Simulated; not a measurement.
The numbers below are computed, except where a source is named.
Bh II, 106 electrons, occupied as [Rn] 5f14 6d5 7s1 (not the ground configuration). Code: a radial shooting solver on a logarithmic mesh with Libxc functionals. Model: scalar-relativistic Kohn-Sham, LDA (Slater exchange, Perdew-Wang correlation), spin-polarised, spherical densities, point nucleus; open shells are filled with parallel spins first (spin-orbit coupling, left out, can overturn this in heavy ions).

Unscreened Slater integrals over Kohn-Sham orbitals (eV). They are taken over the spin-up orbitals.

\begin{tabular}{lr}
integral & value \\ \hline
F0(6d,6d) & 11.854 \\
F2(6d,6d) & 6.2183 \\
F4(6d,6d) & 4.1127 \\
F0(6d,7s) & 10.110 \\
G2(6d,7s) & 3.9256 \\
F0(6d,5f) & 15.020 \\
F2(6d,5f) & 4.2305 \\
F4(6d,5f) & 2.0738 \\
G1(6d,5f) & 1.6433 \\
G3(6d,5f) & 1.3767 \\
G5(6d,5f) & 1.0805 \\
F0(6d,6p) & 13.979 \\
F2(6d,6p) & 6.5417 \\
G1(6d,6p) & 7.1164 \\
G3(6d,6p) & 4.4492 \\
F0(7s,7s) & 9.1656 \\
F0(7s,5f) & 11.657 \\
G3(7s,5f) & 0.53111 \\
F0(7s,6p) & 11.120 \\
G1(7s,6p) & 1.3090 \\
F0(5f,5f) & 29.544 \\
F2(5f,5f) & 14.890 \\
F4(5f,5f) & 9.8460 \\
F6(5f,5f) & 7.2827 \\
F0(5f,6p) & 21.399 \\
F2(5f,6p) & 8.7737 \\
G2(5f,6p) & 4.7120 \\
G4(5f,6p) & 3.6391 \\
F0(6p,6p) & 18.324 \\
F2(6p,6p) & 10.022 \\
\end{tabular}

Derived for the open shells (J is the average intra-shell exchange parameter used in DFT+U). 6d: Racah B = F2/49 - 5 F4/441 = 0.08027 eV, C = 35 F4/441 = 0.3264 eV, C/B = 4.07, F4/F2 = 0.661, J = (F2 + F4)/14 = 0.7379 eV.

Timing: the calculation behind this took 0.55 s on one thread (processor not recorded).
